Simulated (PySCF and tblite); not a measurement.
The numbers below are computed, except where a source is named.
System: C₄H₃F₃O₂, numbered as in [O:1]=[CH:2]/[CH:3]=[C:4](/[OH:5])[C:6]([F:7])([F:8])[F:9].

Motion: rotation about the C2–C3 bond (torsion O1–C2–C3–C4 from 180° to 360°, rising). GFN2-xTB gives an electronic barrier of 5.5 kcal/mol and a reaction energy of 1.7 kcal/mol.

**Question.** What does BP86/pcSseg-1 + D3(BJ) give on GFN2-xTB geometries?

**Answer.** A barrier of 9.2 kcal/mol, 3.7 above the tight-binding barrier (from unrounded values), a reaction energy of 3.4 kcal/mol and, with GFN2-xTB thermal terms, ΔG‡(298 K) = 8.6 kcal/mol and k = 5.7×10⁶ s⁻¹ (2 equivalent paths).

Programs: tblite and PySCF.

The run behind this (12 atoms in its input) took 96 s of wall time on one thread of Arm Neoverse V1, with a peak memory of 0.59 GiB. The host was shared with other jobs, which can slow a run.
